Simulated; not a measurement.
A set of 12 reactions (group exchange), with CCSD(T)/CBS values in kJ/mol:

| reaction | ΔE |
| --- | --- |
| `C[CH](C)[In]([NH2])[NH2]` + `CC` → `C[CH2][In]([NH2])[CH](C)C` + NH₃ | 38.7 |
| `C=N[BH][AlH][NH2]` + `BC` → `CB[BH][AlH][NH2]` + `C=N` | 64.4 |
| `NC[O][SbH2]` + SiH₄ → `[SiH3]C[O][SbH2]` + NH₃ | -15.7 |
| `O[SiH2][AsH2]` + `C[SiH3]` → `C[SiH2][SiH2][AsH2]` + H₂O | 74.9 |
| `O[SiH2][AsH2]` + `C=CCCO` → `OCC[AsH2]` + `C=C[SiH2]O` | 26.3 |
| `C=C(F)[SiH2][SeH]` + `[AlH3]` → `C=C(F)[SiH2][AlH2]` + H₂Se | 58.2 |
| `C[S][AlH][F]` + GeH₄ → `C[S][AlH][GeH3]` + H–F | 150.6 |
| `C=N[BH][AlH][NH2]` + `CC[SiH3]` → `C[CH]([SiH3])[AlH][NH2]` + `BN=C` | -16.1 |
| `COCBF` + `[OH][GeH2][SH]` → `F[BH][GeH2][SH]` + `COCO` | 92.7 |
| `[CH3][AlH][SiH2]Br` + `Fc1ccc[nH]1` → `[CH3][AlH][SiH2]F` + `Brc1ccc[nH]1` | -51.1 |
| `C=CN[SiH2]S` + `N[SiH2]O[SiH](N)Cl` → `C=C[Si@@H](N)O[Si@H](N)Cl` + `N[SiH2]S` | -48.7 |
| `[CH3][SnH]([OH])[F]` + `OC=S` → `[CH3][SnH2][F]` + `OC(O)=S` | 37.5 |

Calculated with an electronic-structure code (gas phase, PBE0-D4/def2-TZVP geometries, no zero-point term in ΔE). CBS: MP2 limit from def2 TZ/QZ plus the TZ coupled-cluster correction, frozen cores. This one scheme is used for every species. DFT in def2-TZVPP. B3LYP here is the variant with VWN-RPA as its local correlation; programs differ in this. Elements past krypton have def2 core potentials. For As, Br, Ge, In, Sb, Se, Sn outer-core shells are correlated without core-valence functions, which leaves a few kJ/mol of doubt a bond. Scalar relativity is left out up to krypton. One conformer a species, not always the lowest. Close contacts that the SMILES don't draw, and that count in the energies: H···B 1.32 Å in `CB[BH][AlH][NH2]`; Br···Al 2.67 Å in `[CH3][AlH][SiH2]Br`.

**Question.** Give the mean, mean absolute and largest difference (level minus CCSD(T)/CBS, kJ/mol) for: PBE-D4, PBE0-D4, B3LYP-D4, ωB97M-V, B2PLYP, r2SCAN, B3LYP, HF/def2-TZVPP, SCS-MP2/def2-TZVPP, CCSD(T)/def2-TZVPP, HF/def2-QZVPP, MP2/def2-QZVPP, SCS-MP2/def2-QZVPP, MP2/CBS(def2). (An estimate is asked.)

**Answer.** Computed: 
```tsv
level	mean	mean absolute	largest
PBE-D4	-1.3	11.4	20.6
PBE0-D4	-1.2	9.8	-24.5
B3LYP-D4	3.7	6.3	30.7
ωB97M-V	2.3	6.3	-18.6
B2PLYP	5.0	7.1	22.0
r2SCAN	3.2	7.2	-19.7
B3LYP	6.7	9.6	34.2
HF/def2-TZVPP	11.6	17.3	65.9
SCS-MP2/def2-TZVPP	2.8	7.4	13.6
CCSD(T)/def2-TZVPP	-0.1	2.8	-8.7
HF/def2-QZVPP	11.9	17.8	65.8
MP2/def2-QZVPP	0.5	5.4	-11.9
SCS-MP2/def2-QZVPP	2.9	7.1	-14.3
MP2/CBS(def2)	0.4	5.3	12.6
```

The largest T1 diagnostic in the set is 0.018, for `OC=S` (customary mark 0.02).

CCSD(T)/CBS is a level of theory with its own doubt, and the functionals carry their triple-zeta basis error, so these figures describe this set and don't rank the functionals.

Wall-clock times of runs on species here (2 to 21 atoms): PBE-D4/def2-TZVPP single point (45 runs), 0.2 to 24 s each on 2 to 4 threads, plus one NVIDIA H100 GPU for 4 of the runs; B97M-V/def2-TZVPP single point (35 runs), 0.45 to 39 s each on 2 to 4 threads, plus one NVIDIA H100 GPU for 3 of the runs; MP2/def2-QZVPP single point (31 runs), 7 to 40 s each on 2 to 4 threads, plus one NVIDIA H100 GPU for 4 of the runs; PBE0-D4/def2-TZVP vibrational analysis (32 runs), 0.8 s to 4 min each on 2 to 4 threads. They ran on various AMD EPYC, Arm Neoverse and Intel Xeon processors (where recorded). Some hosts and some GPUs were shared, and the program was a development build.
